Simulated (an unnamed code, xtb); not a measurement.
## Ranking isomers of C3H10GaN

4 gas-phase structures of C3H10GaN, from a drawn sample of its isomers (lower ones may exist). Each was relaxed with GFN2-xTB:

A. `C[CH2][GaH][CH2]N`, a singlet
B. `[CH3][GaH][C@@H](C)N`, a singlet
C. a singlet given by its coordinates
D. `C[CH2][Ga]([CH3])[NH2]`, a singlet

C (Å):

```yaml
atoms:
  - { symbol: C, position_ang: [0.6202, 2.5699, 0.5963] }
  - { symbol: C, position_ang: [-0.1627, -0.4869, -1.0912] }
  - { symbol: C, position_ang: [-0.8427, -1.8348, -0.9274] }
  - { symbol: Ga, position_ang: [-0.2574, 0.7492, 0.5004] }
  - { symbol: N, position_ang: [-1.2259, 0.5564, -1.4263] }
  - { symbol: H, position_ang: [1.1423, 2.7905, -0.3402] }
  - { symbol: H, position_ang: [-0.1144, 3.3610, 0.7704] }
  - { symbol: H, position_ang: [1.3535, 2.6252, 1.4052] }
  - { symbol: H, position_ang: [-1.3212, 0.2274, 1.5197] }
  - { symbol: H, position_ang: [0.5741, -0.5413, -1.9023] }
  - { symbol: H, position_ang: [-1.3624, -2.1404, -1.8405] }
  - { symbol: H, position_ang: [-0.1050, -2.5967, -0.6818] }
  - { symbol: H, position_ang: [-1.5728, -1.7803, -0.1148] }
  - { symbol: H, position_ang: [-2.0171, 0.1266, -1.9071] }
  - { symbol: H, position_ang: [-0.8223, 1.2291, -2.0767] }
```

Close contacts (Å): C1–Ga4 2.02, C2–C3 1.52, C2–Ga4 2.02, C2–N5 1.53, Ga4–N5 2.17, C1–H6 1.09, C1–H7 1.09, C1–H8 1.09, C2–H10 1.10, C3–H11 1.09, C3–H12 1.09, C3–H13 1.09, Ga4–H9 1.56, N5–H14 1.02, N5–H15 1.02.

Problem. Which do you expect lowest at r2SCAN-D4/def2-SVP, and how would the others follow?

Solution. Calculated order at r2SCAN-D4/def2-SVP: D (0.0), C (24.5), B (33.3), A (37.2) kcal/mol.

Energies above the lowest of each column, in kcal/mol; the last columns are at PBE-D3(BJ)/def2-SVP geometries and were run for some of them only (a dash: not run or not comparable):

```csv
structure,GFN2-xTB,HF/STO-3G,r2SCAN-D4/def2-SVP,PBE-D3(BJ)/def2-SVP,CCSD(T)/def2-SVP + ΔMP2/def2-TZVPP
D,0.0,0.0,0.0,0.0,0.0
C,15.9,22.5,24.5,22.9,28.3
B,20.4,52.3,33.3,–,–
A,23.5,55.5,37.2,–,–
```

Every level run on D puts it lowest or level with the lowest. Some further structures that were screened fall inside this span and aren't listed. Flexible structures stand in one conformer each, not always the lowest. Frequencies (GFN2-xTB) were run for C, D alone. The ΔMP2 step shifts differences by up to 3.1 kcal/mol, which makes them less sure. ΔMP2 is the change of the MP2 energy from the smaller to the larger basis.

Over these structures GFN2-xTB departs from r2SCAN-D4/def2-SVP by 4.5 kcal/mol on average once a common shift is removed. The r2SCAN-D4/def2-SVP energy: about 11 s on a shared host (unnamed code).

Hardware for the timed runs behind this: 2 threads of Intel Xeon at 2.5 GHz (Skylake/Cascade Lake). The machines were shared with other jobs. The unnamed code was a development build.
